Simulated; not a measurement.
The numbers below are computed, except where a source is named.
Ge4+, 28 electrons, occupied as [Ne] 3s2 3p5 3d10 4d1 (not the ground configuration). Code: a radial shooting solver on a logarithmic mesh with Libxc functionals. Model: scalar-relativistic Kohn-Sham, BLYP, spin-polarised, spherical densities, point nucleus; open shells are filled with parallel spins first.

Unscreened Slater integrals over Kohn-Sham orbitals (eV). They are taken over the spin-up orbitals. Empty in this configuration: 4s.

F0(4d,4d): 9.8723
F2(4d,4d): 5.2000
F4(4d,4d): 3.4940
F0(4d,3d): 13.110
F2(4d,3d): 2.4576
F4(4d,3d): 1.0943
G0(4d,3d): 0.98290
G2(4d,3d): 1.0200
G4(4d,3d): 0.74548
F0(4d,3p): 13.165
F2(4d,3p): 2.2321
G1(4d,3p): 0.83263
G3(4d,3p): 0.67734
F0(4d,3s): 13.198
G2(4d,3s): 0.74397
F0(4d,4s): 11.392
G2(4d,4s): 4.4566
F0(3d,3d): 36.481
F2(3d,3d): 17.311
F4(3d,3d): 10.858
F0(3d,3p): 37.356
F2(3d,3p): 17.898
G1(3d,3p): 21.834
G3(3d,3p): 13.447
F0(3d,3s): 37.844
G2(3d,3s): 16.654
F0(3d,4s): 18.140
G2(3d,4s): 1.8533
F0(3p,3p): 38.599
F2(3p,3p): 19.346
F0(3p,3s): 39.089
G1(3p,3s): 25.872
F0(3p,4s): 18.299
G1(3p,4s): 1.3807
F0(3s,3s): 39.633
F0(3s,4s): 18.354
G0(3s,4s): 1.0146
F0(4s,4s): 14.420

Derived for the open shells (J is the average intra-shell exchange parameter used in DFT+U). 3p: J = F2/5 = 3.869 eV. 4d: Racah B = F2/49 - 5 F4/441 = 0.06651 eV, C = 35 F4/441 = 0.2773 eV, C/B = 4.17, F4/F2 = 0.672, J = (F2 + F4)/14 = 0.6210 eV.

Time and hardware: the calculation behind this took 0.17 s of wall time on one thread (processor not recorded).
